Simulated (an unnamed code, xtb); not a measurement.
**Relative energy of two structures of ClCuGeHSi**

Structure X: a doublet given by its coordinates. Structure Y: a doublet given by its coordinates. Both are isolated molecules in the gas phase, relaxed with PBE0-D3(BJ)/def2-SVP.

X (Å):

```yaml
atoms:
  - { symbol: Cl, position_ang: [-1.4821, -1.7920, 0.3486] }
  - { symbol: Cu, position_ang: [-1.0235, 0.2986, -0.1136] }
  - { symbol: Ge, position_ang: [0.9166, -0.9729, 0.8735] }
  - { symbol: Si, position_ang: [1.0543, 1.4065, 0.2229] }
  - { symbol: H, position_ang: [-0.4360, 1.8158, -0.3702] }
```

Close contacts (Å): Cl1–Cu2 2.19, Cl1–Ge3 2.59, Cu2–Ge3 2.52, Cu2–Si4 2.38, Ge3–Si4 2.47, Cu2–H5 1.65, Si4–H5 1.66.

Y (Å):

```xyz
5

Cl    1.9297    1.1792    0.2876
Cu   -0.4486   -1.4534    1.6264
Ge    0.0911    1.9388   -1.2259
Si   -0.2107    0.5224    0.6191
H    -0.5028   -2.9854    1.5622
```

Close contacts (Å): Cl1–Ge3 2.50, Cl1–Si4 2.26, Cu2–Si4 2.23, Ge3–Si4 2.35, Cu2–H5 1.53.

Question: Which of the two would you expect CCSD(T)/def2-SVP electronic energies to favour?

Answer: Structure X; the calculation gives E(Y) − E(X) = +32.8 kcal/mol.

The same difference at several levels:

```tsv
level	geometry	E(Y) − E(X) (kcal/mol)	departure from the last row (kcal/mol)	job, with rough time for the two
PBE0-D3(BJ)/def2-SVP	PBE0-D3(BJ)/def2-SVP	+28.6	−4.2	optimisation, 3.5 min
HF/def2-SVP	PBE0-D3(BJ)/def2-SVP	+30.4	−2.4	part of the CCSD(T) run
MP2/def2-SVP	PBE0-D3(BJ)/def2-SVP	+33.0	+0.2	part of the CCSD(T) run
CCSD(T)/def2-SVP	PBE0-D3(BJ)/def2-SVP	+32.8		single point, 77 s
```

The levels shown agree on the order. The largest departure from CCSD(T)/def2-SVP is that of PBE0-D3(BJ)/def2-SVP, 4.2 kcal/mol. Levels run at GFN2-xTB geometries aren't shown.

With harmonic frequencies from PBE0-D3(BJ)/def2-SVP (ideal gas, rigid rotor, one conformer each, 1000 K, 1 atm): the zero-point term adds −0.9 kcal/mol; ΔH is +32.6 and ΔG +28.2 kcal/mol.

Open shells are spin-unrestricted. The correlated steps freeze 24 core orbitals; the filled d shell of Ge is correlated; the last core shell of Cu is correlated, in a basis made for valence electrons. Mirror images aren't counted in ΔG. Programs: unnamed code; the last row on 2 threads of Intel(R) Xeon(R) Platinum 8488C (Sapphire Rapids) on a shared host.
